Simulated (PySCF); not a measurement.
Isomers of C6H9NO2Si.

All values: PBE0/pcSseg-1 (PySCF) at GFN2-xTB geometries, gas phase, one conformer each.

(1) Rank by the highest IAO charge on any atom, highest value first.
A. `[N:1]#[C:2][CH2:3][C@H:4]1[CH2:5][SiH2:6][CH2:7][C:8](=[O:9])[O:10]1` with C2–C3–C4–C5 64°, C3–C4–C5–Si6 176°, C4–C5–Si6–C7 -8°, C5–Si6–C7–C8 -44°, Si6–C7–C8–O9 -123°
B. `[CH3:1][CH2:2][Si@@H:3]1[C:4](=[O:5])[CH:6]=[C:7]1[NH:8][CH:9]=[O:10]` with C1–C2–Si3–C4 39°, C6–C7–N8–C9 179°, C7–N8–C9–O10 0°
C. `[H]/[N:10]=[CH:9]/[C:7]([O:6][Si@H:3]([C:2]#[CH:1])[O:4][CH3:5])=[CH2:8]` with C2–Si3–O4–C5 58°, C2–Si3–O6–C7 -62°, Si3–O6–C7–C8 -176°, O6–C7–C9–N10 -178°
D. `[O:1]=[C:2]([CH2:3][O:4][SiH3:5])[n:6]1[cH:7][cH:8][cH:9][cH:10]1` with O1–C2–C3–O4 129°, C2–C3–O4–Si5 -158°, O1–C2–N6–C7 -4°
E. `[H]/[N:6]=[CH:5]\[C:4](=[CH:3]\[C:2]#[CH:1])[O:7][SiH2:8][O:9][CH3:10]` with C3–C4–C5–N6 180°, C3–C4–O7–Si8 5°, C4–O7–Si8–O9 177°, O7–Si8–O9–C10 180°
F. `[CH2:1]=[N:2][C:3]1=[CH:4][CH2:5][O:6][SiH2:7][C:8](=[O:9])[CH2:10]1` with C1–N2–C3–C4 -53°, C3–C4–C5–O6 55°, C4–C5–O6–Si7 0°, C5–O6–Si7–C8 -53°, O6–Si7–C8–O9 -162°

(2) Rank by the highest Hirshfeld charge on any atom, highest value first.
A. `[CH2:1]=[N:2][C:3]1=[CH:4][CH2:5][O:6][C:7](=[O:8])[SiH2:9][CH2:10]1` with C1–N2–C3–C4 52°, C3–C4–C5–O6 -88°, C4–C5–O6–C7 70°, C5–O6–C7–O8 -179°, O6–C7–Si9–C10 -22°
B. `[CH2:1]=[N:2][C:3]1=[CH:4][CH2:5][O:6][SiH2:7][C:8](=[O:9])[CH2:10]1` with C1–N2–C3–C4 -53°, C3–C4–C5–O6 55°, C4–C5–O6–Si7 0°, C5–O6–Si7–C8 -53°, O6–Si7–C8–O9 -162°
C. `[H]/[N:10]=[CH:9]/[C:7]([O:6][Si@H:3]([C:2]#[CH:1])[O:4][CH3:5])=[CH2:8]` with C2–Si3–O4–C5 58°, C2–Si3–O6–C7 -62°, Si3–O6–C7–C8 -176°, O6–C7–C9–N10 -178°
D. `[H]/[N:6]=[CH:5]\[C:4](=[CH:3]\[C:2]#[CH:1])[O:7][SiH2:8][O:9][CH3:10]` with C3–C4–C5–N6 180°, C3–C4–O7–Si8 5°, C4–O7–Si8–O9 177°, O7–Si8–O9–C10 180°
E. `[N:1]#[C:2][CH2:3][C@H:4]1[CH2:5][SiH2:6][CH2:7][C:8](=[O:9])[O:10]1` with C2–C3–C4–C5 64°, C3–C4–C5–Si6 176°, C4–C5–Si6–C7 -8°, C5–Si6–C7–C8 -44°, Si6–C7–C8–O9 -123°
F. `[O:1]=[C:2]([CH2:3][O:4][SiH3:5])[n:6]1[cH:7][cH:8][cH:9][cH:10]1` with O1–C2–C3–O4 129°, C2–C3–O4–Si5 -158°, O1–C2–N6–C7 -4°

(3) Rank by dipole moment, highest first.
A. `[CH3:1][CH2:2][Si@@H:3]1[C:4](=[O:5])[CH:6]=[C:7]1[NH:8][CH:9]=[O:10]` with C1–C2–Si3–C4 39°, C6–C7–N8–C9 179°, C7–N8–C9–O10 0°
B. `[CH2:1]=[N:2][C:3]1=[CH:4][CH2:5][O:6][C:7](=[O:8])[SiH2:9][CH2:10]1` with C1–N2–C3–C4 52°, C3–C4–C5–O6 -88°, C4–C5–O6–C7 70°, C5–O6–C7–O8 -179°, O6–C7–Si9–C10 -22°
C. `[CH3:1]/[CH:2]=[C:3](\[C:4]#[N:5])[O:6][SiH2:7][C:8]([CH3:9])=[O:10]` with C2–C3–O6–Si7 -7°, C3–O6–Si7–C8 -179°, O6–Si7–C8–C9 -5°
D. `[CH3:1][CH2:2][O:3]/[CH:4]=[CH:5]/[Si@@H:6]([C:7]#[N:8])[CH:9]=[O:10]` with C1–C2–O3–C4 178°, C2–O3–C4–C5 0°, C4–C5–Si6–C7 -128°, C5–Si6–C9–O10 24°
E. `[CH2:1]=[N:2][C:3]1=[CH:4][CH2:5][O:6][SiH2:7][C:8](=[O:9])[CH2:10]1` with C1–N2–C3–C4 -53°, C3–C4–C5–O6 55°, C4–C5–O6–Si7 0°, C5–O6–Si7–C8 -53°, O6–Si7–C8–O9 -162°
F. `[H]/[N:6]=[CH:5]\[C:4](=[CH:3]\[C:2]#[CH:1])[O:7][SiH2:8][O:9][CH3:10]` with C3–C4–C5–N6 180°, C3–C4–O7–Si8 5°, C4–O7–Si8–O9 177°, O7–Si8–O9–C10 180°

Answers

(1) C (+1.337 e), E (+1.222 e), F (+0.939 e), D (+0.873 e), B (+0.826 e), A (+0.773 e).

(2) C (+0.471 e), D (+0.439 e), F (+0.393 e), B (+0.381 e), E (+0.366 e), A (+0.344 e).

(3) B (5.67 D), A (5.43 D), E (4.38 D), F (3.83 D), D (3.59 D), C (3.15 D).

All values together:

| SMILES | μ (D) | HOMO (eV) | LUMO (eV) | lowest IAO charge (e) | highest IAO charge (e) | lowest Hirshfeld charge (e) | highest Hirshfeld charge (e) |
| --- | --- | --- | --- | --- | --- | --- | --- |
| [H]/N=C/C(=C)O[Si@H](C#C)OC | 3.51 | -6.75 | -1.32 | -0.626 (O) | +1.337 (Si) | -0.220 (O) | +0.471 (Si) |
| N#CC[C@H]1C[SiH2]CC(=O)O1 | 2.08 | -8.01 | -0.19 | -0.612 (C) | +0.773 (Si) | -0.270 (O) | +0.366 (Si) |
| COC/C=C/[Si@@H](C#N)C=O | 3.30 | -7.41 | -2.14 | -0.450 (C) | +0.858 (Si) | -0.200 (O) | +0.402 (Si) |
| CCO/C=C/[Si@@H](C#N)C=O | 3.59 | -7.35 | -1.99 | -0.570 (C) | +0.865 (Si) | -0.200 (C/N) | +0.392 (Si) |
| [H]/N=C\C(=C\C#C)O[SiH2]OC | 3.83 | -6.88 | -1.82 | -0.639 (O) | +1.222 (Si) | -0.230 (O) | +0.439 (Si) |
| C=NC1=CCO[SiH2]C(=O)C1 | 4.38 | -6.52 | -1.59 | -0.652 (O) | +0.939 (Si) | -0.230 (O) | +0.381 (Si) |
| C=NC1=CCOC(=O)[SiH2]C1 | 5.67 | -6.99 | -1.46 | -0.560 (C) | +0.686 (Si) | -0.257 (O) | +0.344 (Si) |
| [H]/N=C(\C#C)C(=C)O[SiH2]OC | 3.61 | -6.99 | -2.16 | -0.653 (O) | +1.190 (Si) | -0.243 (O) | +0.388 (Si) |
| O=C(CO[SiH3])n1cccc1 | 2.69 | -6.60 | -1.17 | -0.639 (O) | +0.873 (Si) | -0.244 (O) | +0.393 (Si) |
| C/C=C(\C#N)O[SiH2]C(C)=O | 3.15 | -7.12 | -1.44 | -0.587 (O) | +0.931 (Si) | -0.224 (O) | +0.399 (Si) |
| CC[Si@@H]1C(=O)C=C1NC=O | 5.43 | -6.18 | -1.56 | -0.532 (C) | +0.826 (Si) | -0.266 (O) | +0.344 (Si) |

Conformers: `[H]/[N:10]=[CH:9]/[C:7]([O:6][Si@H:3]([C:2]#[CH:1])[O:4][CH3:5])=[CH2:8]` with C2–Si3–O4–C5 58°, C2–Si3–O6–C7 -62°, Si3–O6–C7–C8 -176°, O6–C7–C9–N10 -178°; `[N:1]#[C:2][CH2:3][C@H:4]1[CH2:5][SiH2:6][CH2:7][C:8](=[O:9])[O:10]1` with C2–C3–C4–C5 64°, C3–C4–C5–Si6 176°, C4–C5–Si6–C7 -8°, C5–Si6–C7–C8 -44°, Si6–C7–C8–O9 -123°; `[CH3:1][O:2][CH2:3]/[CH:4]=[CH:5]/[Si@@H:6]([C:7]#[N:8])[CH:9]=[O:10]` with C1–O2–C3–C4 68°, O2–C3–C4–C5 -140°, C4–C5–Si6–C7 -1°, C5–Si6–C9–O10 105°; `[CH3:1][CH2:2][O:3]/[CH:4]=[CH:5]/[Si@@H:6]([C:7]#[N:8])[CH:9]=[O:10]` with C1–C2–O3–C4 178°, C2–O3–C4–C5 0°, C4–C5–Si6–C7 -128°, C5–Si6–C9–O10 24°; `[H]/[N:6]=[CH:5]\[C:4](=[CH:3]\[C:2]#[CH:1])[O:7][SiH2:8][O:9][CH3:10]` with C3–C4–C5–N6 180°, C3–C4–O7–Si8 5°, C4–O7–Si8–O9 177°, O7–Si8–O9–C10 180°; `[CH2:1]=[N:2][C:3]1=[CH:4][CH2:5][O:6][SiH2:7][C:8](=[O:9])[CH2:10]1` with C1–N2–C3–C4 -53°, C3–C4–C5–O6 55°, C4–C5–O6–Si7 0°, C5–O6–Si7–C8 -53°, O6–Si7–C8–O9 -162°; `[CH2:1]=[N:2][C:3]1=[CH:4][CH2:5][O:6][C:7](=[O:8])[SiH2:9][CH2:10]1` with C1–N2–C3–C4 52°, C3–C4–C5–O6 -88°, C4–C5–O6–C7 70°, C5–O6–C7–O8 -179°, O6–C7–Si9–C10 -22°; `[H]/[N:4]=[C:3](\[C:2]#[CH:1])[C:5](=[CH2:6])[O:7][SiH2:8][O:9][CH3:10]` with C2–C3–C5–C6 -1°, C3–C5–O7–Si8 0°, C5–O7–Si8–O9 180°, O7–Si8–O9–C10 180°; `[O:1]=[C:2]([CH2:3][O:4][SiH3:5])[n:6]1[cH:7][cH:8][cH:9][cH:10]1` with O1–C2–C3–O4 129°, C2–C3–O4–Si5 -158°, O1–C2–N6–C7 -4°; `[CH3:1]/[CH:2]=[C:3](\[C:4]#[N:5])[O:6][SiH2:7][C:8]([CH3:9])=[O:10]` with C2–C3–O6–Si7 -7°, C3–O6–Si7–C8 -179°, O6–Si7–C8–C9 -5°; `[CH3:1][CH2:2][Si@@H:3]1[C:4](=[O:5])[CH:6]=[C:7]1[NH:8][CH:9]=[O:10]` with C1–C2–Si3–C4 39°, C6–C7–N8–C9 179°, C7–N8–C9–O10 0°.

Time and hardware: 11 timed runs behind this (PBE0/pcSseg-1 NMR shielding; inputs of 19 atoms) took 36 s to 2.3 min of wall time each (median 58 s), on one thread of various Arm Neoverse and Intel Xeon processors. The hosts were shared with other jobs, which can slow a run.
